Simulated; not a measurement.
Species: No LXIII. Configuration: [Kr] 4d4. All-electron calculation, non-relativistic Kohn-Sham, LB94 model potential, spin-polarised, spherical densities, point nucleus; open shells are filled with parallel spins first (spin-orbit coupling, left out, can overturn this in heavy ions); relativity is left out, which matters for an element this heavy. Program: a radial shooting solver on a logarithmic mesh with Libxc functionals. Some entries of the table are withheld. Estimate them.

orbital,occ.,eigenvalue (eV),<r^2> (bohr^2),<1/r> (bohr^-1)
1s down,1,-128344.9,0.0002927,101.5
1s up,1,-128344.5,0.0002927,101.5
2s up,1,-25716.06,0.004448,24.20
2s down,1,-25712.23,0.004447,24.20
2p up,3,-25087.87,0.003255,24.26
2p down,3,-25085.85,0.003254,24.26
3s down,1,-9230.149,0.02552,9.785
3s up,1,-9229.295,0.02552,9.790
3p up,3,-8926.817,0.02310,9.757
3p down,3,-8926.324,0.02311,9.750
3d up,5,-8370.260,(1),9.690
3d down,5,-8366.324,(2),9.685
4s up,1,-4535.315,(3),4.984
4s down,1,-4522.709,(4),4.987
4p up,3,-4393.438,0.09180,4.944
4p down,3,-4381.146,0.09176,4.949
4d up,4,-4141.413,0.08393,(5)
4d down,0,-4130.872,0.08376,(6)

Answer. 
(1) 3d up <r^2> (bohr^2): 0.01723
(2) 3d down <r^2> (bohr^2): 0.01725
(3) 4s up <r^2> (bohr^2): 0.09457
(4) 4s down <r^2> (bohr^2): 0.09456
(5) 4d up <1/r> (bohr^-1): 4.863
(6) 4d down <1/r> (bohr^-1): 4.875

Timing: the calculation behind this needed 0.13 s of wall time on one thread (processor not recorded).
